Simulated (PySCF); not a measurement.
The PySCF input:
```python
from pyscf import gto, scf, solvent

mol = gto.Mole()
mol.atom = '''
    Si    0.001900    2.093800   -0.756400
    Si    0.051400    0.160000    0.539900
    Si    1.922700   -1.150400    0.090300
    Si   -1.946600   -1.023900    0.421200
    H     1.220500    2.899400   -0.657900
    H    -0.153000    1.750900   -2.172700
    H    -1.107800    2.992000   -0.426800
    H     0.189300    0.608300    1.947700
    H     3.189200   -0.429600    0.243100
    H     1.887100   -1.630300   -1.293700
    H     2.023400   -2.341900    0.936500
    H    -1.982700   -2.205500    1.286100
    H    -3.116900   -0.220500    0.786900
    H    -2.178600   -1.502400   -0.944200
'''
mol.basis = '6-31g'
mol.charge = 0
mol.spin = 2
mol.verbose = 3
mol.build()

mf = scf.UHF(mol)
mf = mf.PCM()
mf.with_solvent.method = 'IEF-PCM'
mf.with_solvent.eps = 7.4257
mf.kernel()
```

**Question.** What is the computed Mulliken (on the basis functions themselves) charges in atom order (HF/6-31G, IEF-PCM(tetrahydrofuran) (PySCF))?

**Answer.** Si1 0.47, Si2 -0.20, Si3 0.64, Si4 0.64, H5 -0.14, H6 -0.12, H7 -0.14, H8 -0.11, H9 -0.18, H10 -0.18, H11 -0.17, H12 -0.17, H13 -0.18, H14 -0.18

**Question.** Estimate the number of basis functions that HF/6-31G, IEF-PCM(tetrahydrofuran) returns for this input.

**Answer.** 72

**Question.** What is the computed HOMO energy (HF/6-31G, IEF-PCM(tetrahydrofuran))?

**Answer.** -3.39 eV

**Question.** Give the <S^2> at the level HF/6-31G, IEF-PCM(tetrahydrofuran).

**Answer.** 2.013

**Question.** Estimate the nuclear repulsion energy that HF/6-31G, IEF-PCM(tetrahydrofuran) returns for this input.

**Answer.** 328.5753 Eh

**Question.** Predict the total energy from HF/6-31G, IEF-PCM(tetrahydrofuran).

**Answer.** -1161.0457 Eh

These values belong to a triplet of isotetrasilane (`mol.spin = 2`), an excited state: the molecule's ground state is a closed-shell singlet. The HOMO is that of the spin-up electrons. The SCF solution isn't shown to be the lowest triplet.
